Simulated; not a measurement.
All-electron atom: Md I in [Rn] 5f13 7s2 (the NIST ground configuration). All-electron calculation, scalar-relativistic Kohn-Sham, PBE, spin-polarised, spherical densities, finite nucleus; open shells are filled with parallel spins first (spin-orbit coupling, left out, can overturn this in heavy ions); Fermi nuclear charge, rms radius 5.89 fm (estimated from 0.836 A^(1/3) + 0.57 fm); hard spherical wall at 12 bohr. Program: a radial shooting solver on a logarithmic mesh with Libxc functionals.

Unscreened Slater integrals over Kohn-Sham orbitals (hartree). They are taken over the spin-up orbitals. Empty in this configuration: 7p.

integral,value
"F0(7s,7s)",0.23813
"F0(7s,5f)",0.30605
"G3(7s,5f)",0.014049
"F0(7s,6p)",0.29758
"G1(7s,6p)",0.028291
"F0(7s,7p)",0.18427
"G1(7s,7p)",0.093352
"F0(5f,5f)",0.84747
"F2(5f,5f)",0.41398
"F4(5f,5f)",0.26885
"F6(5f,5f)",0.19700
"F0(5f,6p)",0.65007
"F2(5f,6p)",0.27634
"G2(5f,6p)",0.17693
"G4(5f,6p)",0.12985
"F0(5f,7p)",0.20568
"F2(5f,7p)",0.021856
"G2(5f,7p)",0.0051977
"G4(5f,7p)",0.0044956
"F0(6p,6p)",0.56897
"F2(6p,6p)",0.30882
"F0(6p,7p)",0.20256
"F2(6p,7p)",0.033849
"G0(6p,7p)",0.0052833
"G2(6p,7p)",0.0069911
"F0(7p,7p)",0.15995
"F2(7p,7p)",0.087991

Derived for the open shells (J is the average intra-shell exchange parameter used in DFT+U). 5f: F4/F2 = 0.649, F6/F2 = 0.476, J = (286 F2 + 195 F4 + 250 F6)/6435 = 0.03420 hartree.

Time and hardware: the calculation behind this took 0.3 s on one thread (processor not recorded).
